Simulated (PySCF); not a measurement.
C4H10GaN (SMILES CC#N.[CH3][GaH][CH3]), singlet, at a GFN2-xTB geometry (such geometries of metal compounds can be far from the true shape), atoms displaced at random by about 0.03 Å a coordinate; DF-HF/STO-3G, gradient (PySCF).

PySCF was given this input:
```python
from pyscf import gto, scf

mol = gto.Mole()
mol.atom = '''
    Ga   -0.68541506    0.65559036    0.22246449
    H    -1.76987763   -0.32023779    0.70556516
    C     0.36166801    1.68992531    1.60908257
    H     0.61293356    1.02458935    2.43727874
    H    -0.13571241    2.55333973    2.00828731
    H     1.27592285    2.01900113    1.23350732
    C    -0.84587593    1.32128846   -1.72459525
    H    -1.45791192    2.17128031   -1.75664119
    H    -1.19114621    0.55723827   -2.37610309
    H     0.17468961    1.68430949   -2.06137942
    C     1.67509437   -3.29340427   -0.36321643
    C     1.06283218   -1.99954190   -0.25809152
    N     0.65980905   -0.96236814   -0.12666478
    H     2.04971722   -3.62455495    0.54798645
    H     2.53405820   -3.15930312   -1.00696785
    H     1.01102397   -3.93071418   -0.83356134
'''
mol.basis = 'sto-3g'
mol.verbose = 4
mol.build()

mf = scf.RHF(mol)
mf = mf.density_fit(auxbasis='def2-universal-jkfit')
mf.kernel()
g = mf.nuc_grad_method()
grad = g.kernel()
```

Output, abridged:

```
PySCF version 2.14.0

[INPUT] verbose = 4
[INPUT] num. atoms = 16
[INPUT] num. electrons = 72
[INPUT] charge = 0
[INPUT] spin (= nelec alpha-beta = 2S) = 0
[INPUT] symmetry False subgroup None
[INPUT] Mole.unit = angstrom
[INPUT] Symbol           X                Y                Z      unit          X                Y                Z       unit  Magmom
[INPUT]  1 Ga    -0.685415060000   0.655590360000   0.222464490000 AA   -1.295246745052   1.238886230305   0.420396958541 Bohr   0.0
[INPUT]  2 H     -1.769877630000  -0.320237790000   0.705565160000 AA   -3.344583994694  -0.605161717836   1.333324915435 Bohr   0.0
[INPUT]  3 C      0.361668010000   1.689925310000   1.609082570000 AA    0.683453486916   3.193496006871   3.040725369111 Bohr   0.0
[INPUT]  4 H      0.612933560000   1.024589350000   2.437278740000 AA    1.158276560955   1.936193261646   4.605789307825 Bohr   0.0
[INPUT]  5 H     -0.135712410000   2.553339730000   2.008287310000 AA   -0.256459286605   4.825112792671   3.795112995339 Bohr   0.0
[INPUT]  6 H      1.275922850000   2.019001130000   1.233507320000 AA    2.411144742575   3.815359180887   2.330991007446 Bohr   0.0
[INPUT]  7 C     -0.845875930000   1.321288460000  -1.724595250000 AA   -1.598473843062   2.496873320948  -3.259012698226 Bohr   0.0
[INPUT]  8 H     -1.457911920000   2.171280310000  -1.756641190000 AA   -2.755054242539   4.103125125561  -3.319570748230 Bohr   0.0
[INPUT]  9 H     -1.191146210000   0.557238270000  -2.376103090000 AA   -2.250940111214   1.053027716426  -4.490184083833 Bohr   0.0
[INPUT] 10 H      0.174689610000   1.684309490000  -2.061379420000 AA    0.330115519707   3.182883645106  -3.895442542615 Bohr   0.0
[INPUT] 11 C      1.675094370000  -3.293404270000  -0.363216430000 AA    3.165469592101  -6.223632087773  -0.686379576642 Bohr   0.0
[INPUT] 12 C      1.062832180000  -1.999541900000  -0.258091520000 AA    2.008461736574  -3.778586565592  -0.487722287873 Bohr   0.0
[INPUT] 13 N      0.659809050000  -0.962368140000  -0.126664780000 AA    1.246858399009  -1.818612215607  -0.239361743828 Bohr   0.0
[INPUT] 14 H      2.049717220000  -3.624554950000   0.547986450000 AA    3.873404178605  -6.849416178937   1.035544310473 Bohr   0.0
[INPUT] 15 H      2.534058200000  -3.159303120000  -1.006967850000 AA    4.788675981708  -5.970217641284  -1.902893452742 Bohr   0.0
[INPUT] 16 H      1.011023970000  -3.930714180000  -0.833561340000 AA    1.910558408670  -7.427973274144  -1.575202640625 Bohr   0.0

nuclear repulsion = 405.940585320014
number of shells = 33
number of NR pGTOs = 159
number of NR cGTOs = 53
basis = sto-3g
ecp = {}

******** <class 'pyscf.df.df_jk.DFRHF'> ********
method = DFRHF
initial guess = minao
damping factor = 0
level_shift factor = 0
DIIS = <class 'pyscf.scf.diis.CDIIS'>
diis_start_cycle = 1
diis_space = 8
diis_damp = 0
SCF conv_tol = 1e-09
SCF conv_tol_grad = None
SCF max_cycles = 50
direct_scf = False
Set gradient conv threshold to 3.16228e-05
Initial guess from minao.
******** <class 'pyscf.df.df.DF'> ********
auxbasis = def2-universal-jkfit
init E= -2108.43749315267
  HOMO = -0.474648305316607  LUMO = -0.074258174746247  gap/eV = 10.89517
cycle= 1 E= -2109.73210926602  delta_E= -1.29  |g|= 0.882  |ddm|= 4.68
  HOMO = 0.158724069278482  LUMO = 0.278108889764113  gap/eV = 3.24863
cycle= 2 E= -2109.913363671  delta_E= -0.181  |g|= 0.703  |ddm|= 1.95
  HOMO = -0.0949920894418468  LUMO = 0.271453659307218  gap/eV = 9.97150
cycle= 3 E= -2110.03962408268  delta_E= -0.126  |g|= 0.0861  |ddm|= 0.795
  HOMO = -0.191000430956929  LUMO = 0.279281624219226  gap/eV = 12.79703
cycle= 4 E= -2110.04387177165  delta_E= -0.00425  |g|= 0.0246  |ddm|= 0.176
  HOMO = -0.188240599620499  LUMO = 0.277656834125389  gap/eV = 12.67771
cycle= 5 E= -2110.04452596391  delta_E= -0.000654  |g|= 0.00963  |ddm|= 0.0872
  HOMO = -0.191936233054387  LUMO = 0.277796556703909  gap/eV = 12.78208
cycle= 6 E= -2110.04470091588  delta_E= -0.000175  |g|= 0.00522  |ddm|= 0.0493
  HOMO = -0.194579667513528  LUMO = 0.277591719741507  gap/eV = 12.84844
cycle= 7 E= -2110.04477555091  delta_E= -7.46e-05  |g|= 0.00203  |ddm|= 0.0449
  HOMO = -0.194952935712219  LUMO = 0.277281662182427  gap/eV = 12.85016
cycle= 8 E= -2110.04478461502  delta_E= -9.06e-06  |g|= 0.000399  |ddm|= 0.0187
  HOMO = -0.194777183311955  LUMO = 0.277351011928898  gap/eV = 12.84726
cycle= 9 E= -2110.04478485235  delta_E= -2.37e-07  |g|= 0.000175  |ddm|= 0.00226
  HOMO = -0.194741389777988  LUMO = 0.277346128225836  gap/eV = 12.84616
cycle= 10 E= -2110.04478489849  delta_E= -4.61e-08  |g|= 6.56e-05  |ddm|= 0.00101
  HOMO = -0.194725990203281  LUMO = 0.277339710767418  gap/eV = 12.84556
cycle= 11 E= -2110.04478490555  delta_E= -7.06e-09  |g|= 3.1e-05  |ddm|= 0.000371
  HOMO = -0.194719547367087  LUMO = 0.277339057654573  gap/eV = 12.84537
cycle= 12 E= -2110.04478490773  delta_E= -2.19e-09  |g|= 1.79e-05  |ddm|= 0.000185
  HOMO = -0.194716113092173  LUMO = 0.277338797987988  gap/eV = 12.84527
cycle= 13 E= -2110.04478490881  delta_E= -1.08e-09  |g|= 7.42e-06  |ddm|= 0.00018
  HOMO = -0.194711697627202  LUMO = 0.277338782437831  gap/eV = 12.84515
cycle= 14 E= -2110.0447849089  delta_E= -8.78e-11  |g|= 3.22e-06  |ddm|= 6.28e-05
  HOMO = -0.194711759937509  LUMO = 0.277338604103214  gap/eV = 12.84514
Extra cycle  E= -2110.04478490893  delta_E= -3.23e-11  |g|= 2.29e-06  |ddm|= 8.52e-06
converged SCF energy = -2110.04478490893

******** <class 'pyscf.df.grad.rhf.Gradients'> for <class 'pyscf.df.df_jk.DFRHF'> ********
unit = Eh/Bohr
--------------- DFRHF gradients ---------------
         x                y                z
0 Ga     0.0152130772     0.0087193842    -0.0001814743
1 H    -0.0366138271    -0.0329854959     0.0159922277
2 C     0.0391986099     0.0514704203     0.0154149062
3 H     0.0053574316    -0.0073545220     0.0019515101
4 H     0.0084153782    -0.0028457226    -0.0022517999
5 H    -0.0356709722    -0.0148501508     0.0172617822
6 C    -0.0796393868     0.0092784634    -0.0596931085
7 H     0.0265176219    -0.0218211017     0.0054525800
8 H     0.0075387769     0.0085288870     0.0153448610
9 H     0.0369028533     0.0179798939    -0.0053975918
10 C    -0.0404348288    -0.0242204497     0.0360620437
11 C    -0.0276466338     0.0560369797    -0.0047097600
12 N     0.0597381993    -0.1157025160    -0.0139998765
13 H    -0.0060524011     0.0198739184    -0.0461352633
14 H    -0.0060366189     0.0041534285     0.0076735568
15 H     0.0332127204     0.0437385834     0.0172154066
----------------------------------------------
```
